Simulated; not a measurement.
Reactions of C₆H₁₄ (`CCC(C)(C)C`).

Isolated molecules relaxed with PBE0-D4/def2-TZVP; ΔE leaves out vibrations. CCSD(T)/CBS is the MP2 limit (def2-TZVPP, def2-QZVPP) plus CCSD(T) − MP2 in def2-TZVPP, frozen cores. This one scheme is used for every species, atoms too. For atomizations the MP2-based limit and the directly extrapolated one differ by several kJ/mol either way, and by 10 to 25 for some Ge, Se and Sn compounds, so smaller differences from it don't rank the levels. DFT in def2-TZVPP. No spin–orbit coupling; open shells (•) take unrestricted orbitals. Spin–orbit coupling would lower the free atoms: a little for C. One conformer a species, not always the lowest.

| reaction | PBE-D4 (kJ/mol) | CCSD(T)/CBS(def2) (kJ/mol) |
| --- | --- | --- |
| `CCC(C)(C)C` → `CC[C](C)C`• + `[CH3]`• | 369 | 392 |
| `CCC(C)(C)C` + `N[SiH2][SiH3]` → `CN[SiH2][SiH3]` + `CC(C)(C)C` | 30 | 37 |
| `CCC(C)(C)C` + `[SiH3]N[SiH3]` → `CC(C)(C)N([SiH3])[SiH3]` + `CC` | 25 | 33 |
| `CCC(C)(C)C` + `C[SiH2][NH][AlH2]` → `C[SiH2][N](C)[AlH2]` + `CCC(C)C` | 44 | 54 |
| `CCC(C)(C)C` → `CC(C)(C)C` + `[CH2]` (triplet) | 435 | 431 |
| `CCC(C)(C)C` → 6 C• + 14 H• | 8035 | 7920 |
| `CCC(C)(C)C` + `CC(=O)O` → `CCC(C)(C)OC(C)=O` + CH₄ | 15 | 16 |
| `CCC(C)(C)C` → `CCCCCC` | 12 | 17 |
| `CCC(C)(C)C` + H₂O → `CCC(C)(C)O` + CH₄ | 14 | 24 |

Largest T1 diagnostic: 0.015, for `CC(=O)O`.

Wall times of runs on species here (3 to 23 atoms): PBE0-D4/def2-TZVPP single point (19 runs), 0.2 to 23 s each on 2 to 5 threads, plus one NVIDIA H100 GPU for 8 of the runs; PBE0-D4/def2-TZVP relaxation (19 runs), 0.8 to 72 s each on 2 to 5 threads, plus one NVIDIA H100 GPU for 8 of the runs. They ran on various AMD EPYC and Arm Neoverse processors (where recorded). Some hosts and some GPUs were shared, and the program was a development build.
